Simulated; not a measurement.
## Worked example: the step energy

An elementary step of CH₅BFNO, closed shell (CH₅BFNO ([CH3][NH][B]([OH])[F]) → CH₅N ([CH3][NH2]) + BOF (still joined by a long B–N bond); B–N, O–H broken or loosened, N–H formed or tightened). “Start” and “end” are the PBE0-D4/def2-TZVP structures reached by relaxing down either side of its saddle point, with the molecules still in contact.

Computed with an electronic-structure code (basis: def2-TZVPP and def2-QZVPP); correlated methods freeze the cores.

Energies in eV:

| quantity | end | start |
| --- | --- | --- |
| Hartree–Fock, triple zeta (X = 3) | -8012.44141 | -8013.91057 |
| Hartree–Fock, quadruple zeta (X = 4) | -8012.82042 | -8014.29025 |
| MP2 correlation, X = 3 | -26.60611 | -26.31320 |
| MP2 correlation, X = 4 | -28.69116 | -28.40482 |
| CCSD(T) correlation, X = 3 | -28.17998 | -27.91796 |

(1) Work out the step energy at the basis limit: extrapolate Hartree–Fock as E(X) = E∞ + A exp(−7.88 √X) and the MP2 correlation as E(X) = E∞ + B X^−2.97 (the exponents that Neese and Valeev fitted for def2-TZVPP and QZVPP), then add CCSD(T) − MP2 in triple zeta.

T1 diagnostic: at most 0.014.

Answers

(1) Each step is linear, so take the differences first (end − start): Hartree–Fock 1.46916 (X = 3) and 1.46983 (X = 4); MP2 correlation -0.29291 and -0.28634; CCSD(T) correlation -0.26202.
Two points give E∞ = E(4) + w [E(4) − E(3)], with w = 1/(exp(7.88 (2 − √3)) − 1) = 0.1377 for Hartree–Fock and w = 1/((4/3)^2.97 − 1) = 0.7407 for the correlation.
Hartree–Fock: 1.46983 + 0.1377 × 0.00067 = 1.4699 eV.
MP2 correlation: -0.28634 + 0.7407 × 0.00657 = -0.2815 eV.
CCSD(T) − MP2: -0.26202 − (-0.29291) = 0.0309 eV.
Sum: 1.4699 + (-0.2815) + 0.0309 = 1.2193 eV, or 28.12 kcal/mol. Plain CCSD(T) in triple zeta gives 1.2071 eV, so the larger basis shifts the result by 0.0122 eV.

Labels in which every atom is bracketed show which atoms are joined, not bond orders.

For scale, one of the runs: CCSD(T)/def2-TZVPP, 225 basis functions, launched by `dft run in.yaml --threads 4 --pin off --events-out ev --progress --plain --max-ram 9574MiB`. Time: 2.8 min of wall clock on 4 CPU threads of an Arm Neoverse N1; the host was shared. Peak host memory: 4 GiB.
